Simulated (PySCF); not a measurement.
States of one metal complex from SC-NEVPT2 in the d shell, PySCF, above the ground state:

```csv
2S+1,degeneracy,energy / cm⁻¹,f (electric dipole)
2,2,0,–
2,1,138,9.6e-08
2,1,5383,1.5e-04
2,1,17016,2.7e-04
```

**Question.** Which of these complexes, all computed at model or optimised geometries, gave the data?
A. [TiCl5]2- (d1, square pyramidal)
B. [Ru(NCS)6]3- (d5, octahedral)
C. [TiCl4]- (d1, tetrahedral)
D. [Ti(NCS)6]3- (d1, octahedral)

**Answer.** A. [TiCl5]2- (d1, square pyramidal) has 2E, then 2B2 at 138, 2A1 at 5383 cm⁻¹ (NEVPT2). The others: [Ti(NCS)6]3- (d1, octahedral) has 2T2g-like, then 2T2g-like at 117, 2T2g-like at 126 cm⁻¹ (NEVPT2); [TiCl4]- (d1, tetrahedral) has 2B1 (from 2E), then 2A1 (from 2E) at 333, 2B2 (from 2T2) at 5589 cm⁻¹ (NEVPT2); [Ru(NCS)6]3- (d5, octahedral) has 2T2g-like, then 2T2g-like at 326, 4T1g-like at 23586 cm⁻¹ (NEVPT2).

The d shell alone is too small an active space for [Ru(NCS)6]3- (an active orbital has only 0.62 squared overlap with the free ion's shell): its levels, fitted parameters, g values and moments show what this model gives and aren't sound predictions.

On [TiCl5]2-: Charge-transfer states lie outside this active space and may come lower than some of these levels. The ground state is orbitally degenerate in this regular structure, which would distort (Jahn–Teller). 2B2 (138 cm⁻¹) lies within 300 cm⁻¹ of 2E at NEVPT2 level, inside the method's error: their order is undecided. NEVPT2 on the d shell alone tends to put d–d bands too high for such charged or covalently bound ions.

Timing: 4 timed runs behind this (inputs of 5 to 19 atoms) took 6.4 s to 3.6 min of wall time each, on one thread of various Arm Neoverse and Intel Xeon processors. The hosts were shared with other jobs, which can slow a run.
